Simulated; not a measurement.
Question: Db I, 105 electrons, occupied as [Rn] 5f14 6d3 7s2 (the NIST ground configuration). Calculated with a radial shooting solver on a logarithmic mesh with Libxc functionals: Dirac Kohn-Sham, PBE, spin-unpolarised, spherical densities, point nucleus; open shells are shared between the two j in proportion to 2j + 1. Some entries of the table are withheld. Estimate them.

orbital  occ.  eigenvalue (eV)  <r> (bohr)
1s1/2       2        -161814.7     0.01100
2s1/2       2        -31881.08     0.04529
2p1/2       2              (1)     0.03589
2p3/2       4              (2)     0.04810
3s1/2       2              (3)      0.1191
3p1/2       2        -7903.539      0.1111
3p3/2       4        -6093.981      0.1328
3d3/2       4        -5406.486      0.1136
3d5/2       6        -5074.698      0.1197
4s1/2       2        -2295.180      0.2564
4p1/2       2        -2077.464      0.2530
4p3/2       4        -1575.573      0.2937
4d3/2       4        -1247.994         (4)
4d5/2       6        -1162.124         (5)
4f5/2       6        -730.7225      0.2782
4f7/2       8        -706.2022      0.2835
5s1/2       2        -549.8734      0.5151
5p1/2       2        -457.9241         (6)
5p3/2       4        -322.3223         (7)
5d3/2       4              (8)      0.6599
5d5/2       6              (9)      0.6873
6s1/2       2         -83.6761       1.111
6p1/2       2         -54.7235       1.220
6p3/2       4         -32.0226       1.492
5f5/2       6         -24.8397      0.8890
5f7/2       8         -21.5115      0.9158
7s1/2       2          -6.4373       3.121
6d3/2     1.2          -3.6387       2.415
6d5/2     1.8          -2.5201       2.690

Answer: 
(1) 2p1/2 eigenvalue (eV): -30832.61
(2) 2p3/2 eigenvalue (eV): -23239.08
(3) 3s1/2 eigenvalue (eV): -8372.620
(4) 4d3/2 <r> (bohr): 0.2862
(5) 4d5/2 <r> (bohr): 0.2974
(6) 5p1/2 <r> (bohr): 0.5283
(7) 5p3/2 <r> (bohr): 0.6120
(8) 5d3/2 eigenvalue (eV): -191.7867
(9) 5d5/2 eigenvalue (eV): -172.1088

Cost: the calculation behind this took 0.23 s of wall time on one thread of Arm Neoverse V2. The host was shared with other jobs, which can slow a run.
